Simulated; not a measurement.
Question: The neptunium ion Np2+, 91 electrons, occupied as [Hg] 5f5 6p4 6d2 (not the ground configuration). Calculated with a radial shooting solver on a logarithmic mesh with Libxc functionals: non-relativistic Kohn-Sham, PBEsol, spin-polarised, spherical densities, point nucleus; open shells are filled with parallel spins first (spin-orbit coupling, left out, can overturn this in heavy ions); relativity is left out, which matters for an element this heavy. Some entries of the table are withheld. Estimate them.

orbital  occ.  eigenvalue (hartree)  <r> (bohr)  <1/r> (bohr^-1)
1s up       1             -3774.989     0.01626            92.42
1s down     1             -3774.987     0.01626            92.42
2s up       1             -656.4309     0.06803            21.93
2s down     1             -656.4263     0.06803            21.93
2p up       3             -635.3838     0.05736            21.97
2p down     3             -635.3794     0.05735            21.97
3s up       1             -166.2490      0.1693            8.639
3s down     1             -166.2223      0.1693            8.640
3p up       3             -155.9212      0.1605            8.606
3p down     3             -155.8962      0.1605            8.606
3d up       5             -136.6081      0.1390            8.558
3d down     5             -136.5887      0.1390            8.559
4s up       1             -42.41820      0.3607            3.918
4s down     1             -42.40374      0.3606            3.918
4p up       3             -37.63695      0.3599            3.843
4p down     3             -37.62158      0.3598            3.843
4d up       5             -28.71463      0.3557            3.694
4d down     5             -28.69694      0.3556            3.695
4f up       7             -16.34121      0.3418            3.461
4f down     7             -16.31673      0.3417            3.461
5s up       1              -9.62200      0.7443            1.820
5s down     1              -9.52252      0.7425            1.826
5p up       3              -7.76591      0.7760            1.730
5p down     3              -7.66060      0.7736            1.736
5d up       5              -4.52306      0.8634            1.527
5d down     5              -4.40358      0.8590            1.535
6s up       1              -1.87989       1.656           0.7782
6s down     1              -1.71200       1.666           0.7737
6p up       3              -1.35936       1.847           0.6924
6p down     1              -1.19916       1.875           0.6822
5f up       5              -0.90391         (1)              (2)
5f down     0              -0.75310         (3)              (4)
6d up       2              -0.61691         (5)           0.5002
6d down     0              -0.49446         (6)           0.4683

Answer: 
(1) 5f up <r> (bohr): 1.263
(2) 5f up <1/r> (bohr^-1): 1.042
(3) 5f down <r> (bohr): 1.260
(4) 5f down <1/r> (bohr^-1): 1.050
(5) 6d up <r> (bohr): 2.523
(6) 6d down <r> (bohr): 2.692

The calculation behind this needed 0.27 s (wall time) on one thread (processor not recorded).
